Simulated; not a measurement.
Values are calculated unless marked as measured or tabulated.
Sc XVII, 5 electrons, occupied as [He] 2s2 3s1 (not the ground configuration). Code: a radial shooting solver on a logarithmic mesh with Libxc functionals. Model: Dirac Kohn-Sham, OLYP, spin-unpolarised, spherical densities, point nucleus.

Radial electron density D(r) = 4 pi r^2 rho(r):

```
   r/bohr * D(r) (the largest magnitude, 24.3, reaches the edge; | marks zero)
 0.003701 | *
 0.004107 |  *
 0.004593 |  *
 0.005138 |   *
 0.005701 |    *
 0.006377 |     *
 0.007132 |      *
 0.007914 |        *
 0.008852 |         *
 0.009822 |           *
  0.01099 |             *
  0.01229 |                *
  0.01363 |                   *
  0.01525 |                      *
  0.01706 |                          *
  0.01893 |                             *
  0.02117 |                                 *
  0.02368 |                                     *
  0.02628 |                                         *
  0.02939 |                                             *
  0.03287 |                                                 *
  0.03648 |                                                   *
   0.0408 |                                                     *
  0.04563 |                                                      *
  0.05063 |                                                     *
  0.05664 |                                                   *
  0.06335 |                                                *
  0.07029 |                                            *
  0.07862 |                                      *
  0.08724 |                                *
  0.09758 |                          *
   0.1091 |                    *
   0.1211 |                *
   0.1355 |             *
   0.1515 |            *
   0.1681 |             *
    0.188 |              *
   0.2103 |                *
   0.2334 |                 *
    0.261 |                 *
    0.292 |                *
    0.324 |              *
   0.3624 |           *
   0.4053 |        *
   0.4497 |      *
    0.503 |    *
   0.5626 |    *
   0.6243 |    *
   0.6983 |    *
   0.7748 |   *
   0.8667 |  *
   0.9694 | *
    1.076 |*
    1.203 |*
    1.346 *
    1.493 *
     1.67 *
    1.868 *
    2.073 *
```

D(r) has 2 maxima, at r = 0.0460, 0.251 bohr, and minima at 0.154 bohr, inside which lie 2.07 electrons.

The calculation behind this took 0.04 s of wall time on one thread (processor not recorded).
